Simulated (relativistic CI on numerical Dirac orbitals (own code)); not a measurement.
# Ds LXXX: q coefficients and field-shift factors

Calculated at this level of theory: Dirac-Coulomb-Breit CI, KLI orbitals optimised for each configuration, derivatives by finite differences, unscaled Slater integrals, QED left out (own radial code, finite nucleus).

Configuration list (outside the closed core [Ar] 3d10): 4s²4p, 4s²4d, 4s4p², 4s²4f, 4p³, 4s4p4d, 4s4p4f, 4p4d². Levels of other configurations are missing.

With x = (α/α₀)² − 1 an excitation energy changes as ω = ω₀ + qx; K = 2q/ω₀ is the relative enhancement. Terms are leading LS components, so labels can repeat. The field-shift factor is F = δν/δ⟨r²⟩ for the transition from the lowest level.

Lowest level 4s²4p ²P°1/2.

```
        Level  ω₀ (cm⁻¹)   q (cm⁻¹)      K  F (GHz/fm²)
  4s4p² ⁴P1/2    1711192     411600  0.481       -74700
 4s²4p ²P°3/2    6990280  1.187e+07    3.4       -20600
  4s4p² ⁴P3/2    8480010  1.225e+07   2.89       -94400
  4s4p² ²D5/2    8615080  1.226e+07   2.85       -94400
  4s4p² ²D3/2    8782639  1.221e+07   2.78       -90600
  4s4p² ²P1/2    8811206  1.222e+07   2.77       -94400
  4s²4d ²D3/2    9448955  1.209e+07   2.56       -23900
   4p³ ²P°3/2   10462441  1.267e+07   2.42      -164000
  4s²4d ²D5/2   10691187  1.346e+07   2.52       -19900
4s4p4d ⁴F°3/2   10787074  1.246e+07   2.31       -96100
4s4p4d ⁴F°5/2   10918309  1.249e+07   2.29       -94400
4s4p4d ⁴D°1/2   11113381  1.249e+07   2.25       -94400
4s4p4d ²P°3/2   11156067   1.25e+07   2.24       -97100
```

At this charge energies of transitions that change n are usually good to better than 1 %, and those within a shell (Δn = 0) to a few per cent.
